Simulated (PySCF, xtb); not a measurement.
C4H2Br2, SMILES C(/C(Br)=C\Br)#C.

xtb with GFN2-xTB at its own geometry gives an orbital gap of 3.21 eV and a dipole moment of 0.99 D.

Coordinates come from a PBE0-D3(BJ)/def2-SVP optimisation. The structure was generated by enumeration; whether it is a known compound was not checked.

Problem. What does ωB97X/def2-TZVP in PySCF give? (The exact figures need the calculation; the answer reports its results.)

Solution. gap 9.60 eV (levels -9.25 and 0.35 eV), dipole 0.43 D.
